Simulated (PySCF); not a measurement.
A side-by-side comparison of computed properties.

First species: Al(CNMe)F3, C2H3AlF3N.
Cartesian coordinates in Å at the PBE0-D3(BJ)/def2-SVP level; atoms count from 1:
```
atom  x, y, z in Å
Al1    0.0332    0.0010   -2.4122
C2     0.0385   -0.0187   -0.3252
N3     0.0169   -0.0186    0.8304
C4    -0.0091   -0.0146    2.2386
H5    -1.0517   -0.0442    2.5843
H6     0.4740    0.8997    2.6094
H7     0.5278   -0.8955    2.6164
F8     1.6682    0.0000   -2.7331
F9    -0.7836    1.4288   -2.6830
F10   -0.7895   -1.4146   -2.7212
```

Second species: C3H11GeNO.
Z-matrix (Å and degrees, PBE0-D3(BJ)/def2-SVP geometry), rows numbered from 1:
```
C 
C   1  1.5169
O   2  1.4031  1  112.08
Ge  3  1.7895  2  121.23  1   -94.12
N   4  1.8176  3  115.09  2    61.35
C   5  1.4419  4  124.15  3   -83.18
H   1  1.1014  2  111.13  3  -176.53
H   1  1.1004  2  110.11  3   -56.35
H   1  1.1010  2  110.91  3    62.93
H   2  1.1051  1  109.53  3   119.52
H   2  1.1108  1  109.69  3  -124.62
H   4  1.5301  3  102.64  2  -179.81
H   4  1.5415  3  107.90  2   -56.07
H   5  1.0143  4  116.60  3    69.72
H   6  1.1039  5  111.43  4  -147.32
H   6  1.1083  5  114.47  4    90.60
H   6  1.1019  5  109.77  4   -29.49
```

Levels: B3LYP/def2-SVPD for dipole moment, HOMO energy, LUMO energy, HOMO–LUMO gap, static isotropic polarisability and electronic spatial extent ⟨r²⟩ about the centre of nuclear charge; TDDFT B3LYP/def2-SVPD for lowest singlet excitation; TDA B3LYP/def2-SVPD for lowest triplet excitation (Tamm–Dancoff); PBE0-D3(BJ)/def2-SVP for rotational constant A and rotational constant C. Geometries: PBE0-D3(BJ)/def2-SVP. All species are isolated and taken at one optimised geometry, non-relativistic unless stated; the electronic structure was computed with PySCF and density fitting.

The conformers computed, where there is a choice (atom-mapped SMILES and torsion angles):
- `[CH3:1][CH2:2][O:3][GeH2:4][NH:5][CH3:6]`: C1–C2–O3–Ge4 -94°, C2–O3–Ge4–N5 61°, O3–Ge4–N5–C6 -83°

```json
{"property": "dipole moment", "column X": "1.54 D", "column Y": "9.48 D"}
{"property": "HOMO energy", "column X": "-6.56 eV", "column Y": "-9.96 eV"}
{"property": "LUMO energy", "column X": "0.20 eV", "column Y": "-1.89 eV"}
{"property": "HOMO–LUMO gap", "column X": "6.76 eV", "column Y": "8.07 eV"}
{"property": "lowest singlet excitation", "column X": "5.74 eV", "column Y": "7.16 eV"}
{"property": "lowest triplet excitation (Tamm–Dancoff)", "column X": "5.50 eV", "column Y": "6.45 eV"}
{"property": "static isotropic polarisability", "column X": "81.4 au", "column Y": "51.7 au"}
{"property": "electronic spatial extent ⟨r²⟩ about the centre of nuclear charge", "column X": "1036 bohr²", "column Y": "1179 bohr²"}
{"property": "rotational constant A", "column X": "2.794 GHz", "column Y": "3.232 GHz"}
{"property": "rotational constant C", "column X": "1.207 GHz", "column Y": "1.021 GHz"}
```

(1) Which column belongs to which species?

(2) How does each property change from the first species to the second?

Results:

(1) Column X is the second species and column Y the first. The first has 10 atoms and 62 electrons, the second 17 and 76.

(2) dipole moment -7.94 D; HOMO energy +3.40 eV; LUMO energy +2.09 eV; HOMO–LUMO gap -1.31 eV; lowest singlet excitation -1.42 eV; lowest triplet excitation (Tamm–Dancoff) -0.95 eV; static isotropic polarisability +29.7 au; electronic spatial extent ⟨r²⟩ about the centre of nuclear charge -143 bohr²; rotational constant A -0.438 GHz; rotational constant C +0.186 GHz.

On the first: The 15 singlets span 7.16 to 8.04 eV, and their oscillator strengths add up to 0.18. The principal polarisabilities are 42.8, 42.8 and 69.4 au; their mean is the isotropic value.

On the second: The polarisability is 12.06 Å³ as a volume (1 au = 0.148185 Å³), or 1.07 au for each of the 76 electrons. S1 lies 1.02 eV below the HOMO–LUMO gap; its leading configuration is HOMO→LUMO, weight 0.94. The calculation is non-relativistic and has no spin–orbit coupling, an omission that weighs most on germanium.

Wall time of the runs with 10 to 17 atoms in the input: TDDFT B3LYP/def2-SVPD (2 runs), 30 s to 2.4 min each; PBE0-D3(BJ)/def2-SVP geometry optimisation (2 runs), 35 s to 5.5 min each. They ran on one thread of Arm Neoverse V1 (where recorded). The times give a sense of scale, and aren't a controlled comparison. Some hosts were shared with other jobs.
